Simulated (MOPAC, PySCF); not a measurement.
C$_{6}$H$_{16}$Sn, SMILES `C[CH2][SnH]([CH2]C)[CH2]C`, neutral singlet in the gas phase. 

Cartesian coordinates (Å):
```xyz
23

C     -0.1182     3.1217     0.3994
C     -0.8471     1.8611     0.8692
Sn    -0.6755     0.1901    -0.5298
C     -1.4344    -1.6559     0.3619
C     -1.1216    -2.9025    -0.4682
C      1.4427    -0.0984    -0.9856
C      2.2670    -0.4206     0.2628
H     -0.5176     3.4918    -0.5596
H      0.9594     2.9389     0.2519
H     -0.2099     3.9458     1.1284
H     -1.9195     2.0584     1.0295
H     -0.4449     1.5097     1.8339
H     -1.5499     0.5463    -1.9850
H     -2.5203    -1.5384     0.5088
H     -0.9876    -1.7296     1.3673
H     -0.0361    -3.0383    -0.6074
H     -1.5720    -2.8484    -1.4734
H     -1.5042    -3.8216     0.0093
H      1.8087     0.8175    -1.4771
H      1.5192    -0.9066    -1.7309
H      1.9179    -1.3432     0.7562
H      3.3359    -0.5650     0.0270
H      2.2080     0.3874     1.0113
```
Charge 0, spin multiplicity 1.

All levels are single points at this geometry (B3LYP-D3(BJ)/def2-SVP); Pople sets use spherical d functions. Orbital energies aren't observables, and empty levels follow the basis.

| level | HOMO (eV) | LUMO (eV) | gap (eV) | dipole (D) | vertical IE, Delta-SCF (eV) |
|---|---|---|---|---|---|
| ωB97X-D3(BJ)/def2-TZVP in PySCF | -9.47 | 2.33 | 11.81 | 0.60 | 9.14 |
| BP86/6-31G* (LANL2DZ on Sn) in PySCF | -5.96 | 0.55 | 6.51 | 0.67 | – |
| M06-2X/6-31G* (LANL2DZ on Sn) in PySCF | -8.18 | 1.81 | 9.99 | 0.57 | – |
| PBE/6-31G* (LANL2DZ on Sn) in PySCF | -5.86 | 0.56 | 6.42 | 0.67 | – |
| AM1 in MOPAC | -9.07 | -0.03 | 9.04 | 0.39 | – |
| PM7 in MOPAC | -9.69 | 1.92 | 11.60 | 0.83 | – |
